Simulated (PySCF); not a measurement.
TPSS on Po- (polonium, charge -1), [Xe] 4f14 5d10 6s2 6p5, 2P determinant. Computed with PySCF 2.14 in aug-cc-pwCVTZ-PP with ECP60MDF, with scalar relativity through the core potential.

```
cycle= 1 E= -237.786693193253  delta_E= -0.011  |g|= 0.0235  |ddm|= 0.369
cycle= 2 E= -237.786844629088  delta_E= -0.000151  |g|= 0.0105  |ddm|= 0.0625
cycle= 3 E= -237.786894760231  delta_E= -5.01e-05  |g|= 0.00727  |ddm|= 0.0336
cycle= 4 E= -237.786921365945  delta_E= -2.66e-05  |g|= 0.000344  |ddm|= 0.0122
cycle= 5 E= -237.786921434358  delta_E= -6.84e-08  |g|= 0.000199  |ddm|= 0.00179
cycle= 6 E= -237.786921473701  delta_E= -3.93e-08  |g|= 1.42e-05  |ddm|= 0.000575
cycle= 7 E= -237.78692147388  delta_E= -1.79e-10  |g|= 1.06e-06  |ddm|= 5.37e-05
converged SCF energy = -237.78692147388  <S^2> = 0.75377285  2S+1 = 2.0037693
```

Highest occupied orbital energy: 0.735 eV; ⟨L²⟩ = 2.03; populations by l: s 4.00, p 11.00, d 10.00, f 0.00.

Can this result be used?

With care. The run converged. Energies and moments cover only the electrons outside the core potential. Spin-orbit coupling, absent here, splits the open shell strongly. At TPSS the highest occupied level has a positive energy, so only the finite basis holds that electron; in a semilocal or global hybrid functional this comes from self-interaction and does not mean that the real anion is unbound.
